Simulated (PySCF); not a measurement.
Two-component Hartree-Fock for U⁷⁹⁺ (uranium, charge +79)

Start: [Ne] 3s2 3p1; 3p1/2 filled at m_j = +1/2. Calculated with PySCF 2.14 in an uncontracted even-tempered set (17 s from 32 bohr⁻², ratio 2.4; 15 p from 42 bohr⁻², ratio 2.4; 4 d from 140 bohr⁻², ratio 2.6; 4 f from 200 bohr⁻², ratio 2.6): generalised Hartree-Fock with the X2C-1e Hamiltonian and a Gaussian nucleus; one run each with spin-orbit coupling (SO) switched off, then screened by Boettger's factors.

```tsv
spinor shell	electrons	ε, spin-free (eV)	ε, screened SO (eV)	weight of nominal j (screened SO)	rms radius, screened SO (bohr)
1s1/2	2	-124080.5	-123996.8	1.000	0.0153
2s1/2	2	-29273.6	-29244.6	1.000	0.0610
2p1/2	2	-25636.3	-28532.0	1.000	0.0511
3s1/2	2	-11845.4	-11836.0	1.000	0.147
3p1/2	1	-10837.8	-11620.3	1.000	0.138
```

Question: Where does 2p3/2 lie, and what is the 2p spin-orbit splitting (screened SO)?

Answer: At -24596.4 eV, 3935.6 eV above 2p1/2.

```
   quantity     spin-free   screened SO
E (hartree)  -19376.01461  -19470.16505
        M_J           1/2           1/2
       ⟨J²⟩         1.107         0.750
       ⟨L²⟩         2.000         2.072
       ⟨S²⟩         0.750         0.822
```

Each row is a mean over spinors that exchange with the open shell spreads.

Breit and QED terms are absent; they matter most for the inner s and p1/2 levels.

Densities and radii are taken from the X2C orbitals without a picture-change correction, which distorts them close to the nucleus.

Without spin-orbit coupling the j labels of p, d and f shells carry no meaning; the spin-free column gives the mean over the occupied spinors of each nl shell, and its ⟨J²⟩ belongs to a mixture of degenerate components.
